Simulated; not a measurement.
All-electron atom: the lawrencium ion Lr3+ in [Rn] 5f13.5 6d0.5 (fractional occupations, a model configuration). Method: non-relativistic Kohn-Sham, PBEsol, spin-polarised, spherical densities, point nucleus; open shells are filled with parallel spins first (spin-orbit coupling, left out, can overturn this in heavy ions); relativity is left out, which matters for an element this heavy; computed with a radial shooting solver on a logarithmic mesh with Libxc functionals.

Normalised radial functions P(r) = r R(r), r in bohr:

r	6p down
0.002235	0.0050
0.003526	0.0116
0.005564	0.0259
0.008778	0.0542
0.01385	0.1019
0.02185	0.1587
0.03448	0.1684
0.05439	0.0329
0.08514	-0.2021
0.1343	-0.1481
0.2119	0.2865
0.3344	0.0816
0.5276	-0.4936
0.8323	0.1810
1.313	0.9358
2.072	0.6217
3.269	0.1336
5.158	0.0068

6p down: eigenvalue -52.186 eV, 4 radial nodes at r = 0.0580, 0.158, 0.352, 0.771 bohr, <r> = 1.58 bohr, 90 % of the charge inside 2.26 bohr.

The run behind this needed 0.27 s on one thread (processor not recorded).
